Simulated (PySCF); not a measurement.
C₆H₁₄O₂Si.
Numbering: `[CH3:1][O:2][C@H:3]([O:4][CH:5]1[CH2:6][CH2:7]1)[SiH2:8][CH3:9]` (hydrogens: H10, H11, H12 on C1; H13 on C3; H14 on C5; H15, H16 on C6; H17, H18 on C7; H19, H20 on Si8; H21, H22, H23 on C9)

Structure used (GFN2-xTB), in Å, numbered top down from 1:
```
atom  x, y, z in Å
C1    -0.0835    0.0746   -2.4204
O2    -0.8290   -0.4008   -1.3230
C3    -0.9073    0.4331   -0.1979
O4     0.1925    0.3472    0.6724
C5     1.3509    1.0444    0.3168
C6     2.5787    0.2954   -0.1148
C7     2.5169    0.9359    1.2442
Si8   -2.3982   -0.2108    0.8231
C9    -2.0521   -2.0167    1.2696
H10    0.9936    0.0392   -2.2315
H11   -0.3693    1.1048   -2.6677
H12   -0.3243   -0.5778   -3.2593
H13   -1.0243    1.4828   -0.5297
H14    1.1425    2.0082   -0.1476
H15    3.2167    0.7357   -0.8669
H16    2.5143   -0.7811   -0.1581
H17    2.4022    0.2851    2.0961
H18    3.1071    1.8194    1.4324
H19   -3.5952   -0.0737   -0.0164
H20   -2.5093    0.6400    2.0146
H21   -1.9077   -2.6111    0.3714
H22   -2.8715   -2.4503    1.8352
H23   -1.1484   -2.0964    1.8676
```

Hirshfeld charges (e) from the PBE0/pcSseg-1 density (PySCF), one withheld:

```
atom        bonded to   charge
  C1   O2 H10 H11 H12  -0.0435
  O2            C1 C3  -0.1422
  C3    O2 O4 Si8 H13        ?
  O4            C3 C5  -0.1310
  C5     O4 C6 C7 H14  +0.0277
  C6    C5 C7 H15 H16  -0.0996
  C7    C6 C5 H17 H18  -0.0947
 Si8    C3 C9 H19 H20  +0.3334
  C9  Si8 H21 H22 H23  -0.2102
 H10               C1  +0.0339
 H11               C1  +0.0354
 H12               C1  +0.0496
 H13               C3  +0.0245
 H14               C5  +0.0409
 H15               C6  +0.0465
 H16               C6  +0.0499
 H17               C7  +0.0520
 H18               C7  +0.0495
 H19              Si8  -0.0840
 H20              Si8  -0.0837
 H21               C9  +0.0434
 H22               C9  +0.0411
 H23               C9  +0.0430
```

**Question.** What is the charge on C3?

**Answer.** The charges add up to the total charge, 0. The others sum to -0.0181, which leaves +0.0181 e for C3 (sp3 carbon bearing two oxygens); the computed value is +0.0189, the difference coming from rounding and the integration grid.

**Question.** Add each hydrogen's charge to the atom that carries it.

**Answer.** C1 +0.0754, C3 +0.0434, C5 +0.0686, C6 -0.0032, C7 +0.0068, Si8 +0.1657, C9 -0.0827. Atoms without hydrogen keep their charges.

**Question.** Across which bond do the charges differ most?

**Answer.** Si8–C9: +0.3334 on Si8 against -0.2102 on C9, a difference of 0.5436 e. The lower charge is on the more electronegative element of the two (Pauling values: C 2.55, Si 1.90).

**Question.** Take the bonds between elements whose Pauling electronegativities differ by more than 0.25. In how many does the more electronegative atom carry the lower charge?

**Answer.** In 20 of 20.

**Question.** How much positive and how much negative charge does this set hold in all?

**Answer.** +0.8897 e on 15 atoms and -0.8889 e on 8.

The Hirshfeld scheme weights the molecular density at each point by an atom's share of the summed free-atom densities. One conformer (not necessarily the lowest) at the GFN2-xTB geometry, without solvent, vibrations or thermal averaging.

These values come from a run that also computed NMR shieldings. The run took 88 s of wall time on one thread of an Arm Neoverse N1, no GPU (shared host), and the process peaked at 1.1 GiB of memory.
